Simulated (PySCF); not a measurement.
NO, doublet, geometry from GFN2-xTB.

Here is a job for PySCF.
```python
from pyscf import gto, scf, dft, solvent

mol = gto.M(
    atom='''
N    -0.00000000   -0.00000000   -0.61623737
O     0.00000000    0.00000000    0.53920770
''',
    basis='cc-pvdz',
    spin=1,
    verbose=3,
)

mf = dft.UKS(mol)
mf.xc = 'pbe'
mf = mf.PCM()
mf.with_solvent.method = 'IEF-PCM'
mf.with_solvent.eps = 32.613
mf.kernel()
mf.analyze()
```

Question: What number of basis functions does PBE/cc-pVDZ, IEF-PCM(methanol) in PySCF give?

Answer: 28

Question: Give the nuclear repulsion energy at the level PBE/cc-pVDZ, IEF-PCM(methanol).

Answer: 25.6472 Eh

Question: Give the HOMO energy at the level PBE/cc-pVDZ, IEF-PCM(methanol).

Answer: -3.93 eV

Question: Give the dipole moment at the level PBE/cc-pVDZ, IEF-PCM(methanol).

Answer: 0.20 D

Question: What total energy does PBE/cc-pVDZ, IEF-PCM(methanol) give?

Answer: -129.771411 Ha

These values belong to the state on which the SCF converged, which isn't shown to be the lowest.
